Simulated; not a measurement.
Reactions of `N[SiH2][GaH2]`.

Isolated molecules relaxed with PBE0-D4/def2-TZVP; ΔE leaves out vibrations. CCSD(T)/CBS adds triple-zeta CCSD(T) − MP2 to the extrapolated MP2 energy (def2 sets, frozen cores). This one scheme is used for every species. Double bonds are as drawn, so ΔE can hold a change between cis and trans. Elements past krypton have def2 core potentials. For Ga, In, Se outer-core shells are correlated without core-valence functions, which leaves a few kJ/mol of doubt a bond. Scalar relativity is left out up to krypton. One conformer a species, not always the lowest. Close contacts that the SMILES don't draw, and that count in the energies: Ga···S 2.69 Å in `C=C(S)[CH2][GaH2]`; H···Ga 2.03 Å in `[SiH3]CC[SiH2][SiH2][GaH2]`.

```
                                                                       reaction  HF/CBS(def2) (kJ/mol)
          `N[SiH2][GaH2]` + `B/C=C/O[SiH3]` → `B/C=C\O[SiH2][GaH2]` + `N[SiH3]`                     17
            `N[SiH2][GaH2]` + `C[SiH](N)O` → `N[SiH2][SiH](N)O` + `[CH3][GaH2]`                     49
                `N[SiH2][GaH2]` + `N[SiH](O)F` → `N[SiH2]O[SiH](N)F` + `[GaH3]`                   -143
   `N[SiH2][GaH2]` + `C[SiH2]OB[SiH3]` → `C[SiH2]O[SiH2]N` + `[SiH3][BH][GaH2]`                      5
               `N[SiH2][GaH2]` + `[SH][InH2]` → `S[SiH2][GaH2]` + `[NH2][InH2]`                     80
        `N[SiH2][GaH2]` + `C=C(S)C[SeH]` → `C=C(S)[CH2][GaH2]` + `N[SiH2][SeH]`                   -103
        `N[SiH2][GaH2]` + `[SiH3]CC[SiH3]` → `[SiH3]CC[SiH2][SiH2][GaH2]` + NH₃                     67
`N[SiH2][GaH2]` + `C#[C][Al]([F])[F]` → `F[SiH2][GaH2]` + `C#[C][Al]([NH2])[F]`                     -2
         `N[SiH2][GaH2]` + `CC1[SiH2]C1=O` → `C[SiH](N)[GaH2]` + `O=C1C[SiH2]1`                    -40
                             `N[SiH2][GaH2]` + `BN` → `B[NH][GaH2]` + `N[SiH3]`                    -47
```

Task: Give the CCSD(T)/CBS values in the same order. (Best estimate.)

Result: The calculation gave: 14, 38, -117, 12, 59, -115, 0, 5, -41, -37 kJ/mol.

Largest T1 diagnostic: 0.017, for `O=C1C[SiH2]1`.

Wall-clock times of runs on species here (4 to 19 atoms): PBE0-D4/def2-TZVP relaxation (30 runs), 2.3 s to 2.4 min each on 2 to 4 threads, plus one NVIDIA H100 GPU for 3 of the runs; PBE0-D4/def2-TZVP vibrational analysis (22 runs), 7.5 s to 2.9 min each on 2 to 4 threads, plus one NVIDIA H100 GPU for one of the runs. They ran on various AMD EPYC, Arm Neoverse and Intel Xeon processors (where recorded). Some hosts and some GPUs were shared with other jobs. The program was a development build.
